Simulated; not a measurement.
`C[S][Zn][NH2]` + H₂ → `C[S][ZnH]` + NH₃ at 600 K and 1 bar (hydrogenolysis of a Zn–N bond).

Gas-phase electronic energies from the program, PBE0-D4/def2-TZVP geometries. CCSD(T)/CBS is the MP2 limit (def2-TZVPP, def2-QZVPP) plus CCSD(T) − MP2 in def2-TZVPP, frozen cores. This one scheme is used for every species. Scalar relativity is left out up to krypton. One conformer a species, not always the lowest.

| species | CCSD(T)/CBS energy (Eh) | H − E (kJ/mol) | S (J/(mol·K)) |
| --- | --- | --- | --- |
| `C[S][Zn][NH2]` | -2271.95901 | 225.1 | 437.6 |
| H₂ | -1.17544 | 43.9 | 150.8 |
| `C[S][ZnH]` | -2216.62619 | 161.9 | 375.7 |
| NH₃ | -56.50880 | 112.4 | 219.5 |

H − E and S are ideal-gas, rigid-rotor, harmonic terms from PBE0-D4/def2-TZVP, for one conformer and one mirror image of each species. For small species the MP2-based limit differs from directly extrapolated CCSD(T) by up to some mEh (0.8 for H₂); such offsets cancel only in part. 1 Eh = 2625.50 kJ/mol, R = 8.31446 J/(mol·K).

Task: By hand: ΔE, ΔH, ΔS and ΔG.

Result: ΔE = (-2216.62619) + (-56.50880) − (-2271.95901) − (-1.17544) = -0.00054 Eh = -1.4 kJ/mol. Δ(H − E) = 161.9 + 112.4 − 225.1 − 43.9 = 5.3, so ΔH = 3.9 kJ/mol. ΔS = 375.7 + 219.5 − 437.6 − 150.8 = 6.8 J/(mol·K). ΔG = 3.9 − 600 × (6.8)/1000 = -0.2 kJ/mol.

Task: By hand: the equilibrium constant, and the temperature at which ΔG would vanish if ΔH and ΔS stayed fixed.

Result: log₁₀ K = −ΔG/(RT ln 10) = 0.0. ΔG = 0 at ΔH/ΔS = 574 K, though so small a ΔH makes that figure unsure.

TΔS isn't small against ΔH here. The sign of ΔG lies within the doubt. A doubt of 5 kJ/mol in ΔE shifts log₁₀ K by 0.4 here. Other conformers and mirror images would add mixing entropy, several J/(mol·K) or more a flexible species. These are equilibria of isolated gas molecules and say nothing of rates. Largest T1 diagnostic: 0.014 (customary marks: 0.02 for closed shells, 0.045 for open ones).

Wall-clock times of runs on species here (2 to 9 atoms): CCSD(T)/def2-TZVPP single point (2 runs), 0.1 to 1.6 s each on 2 threads; PBE0-D4/def2-TZVPP single point (4 runs), 0.05 to 3.1 s each on 2 to 4 threads; CCSD(T)/def2-QZVPP single point (2 runs), 0.15 to 10 s each on 2 threads; PBE0-D4/def2-TZVP relaxation (4 runs), 0.15 to 47 s each on 2 to 4 threads; PBE0-D4/def2-TZVP vibrational analysis (4 runs), 0.15 s to 2 min each on 2 to 4 threads. They ran on various AMD EPYC and Arm Neoverse processors (where recorded). Some hosts were shared, and the program was a development build.
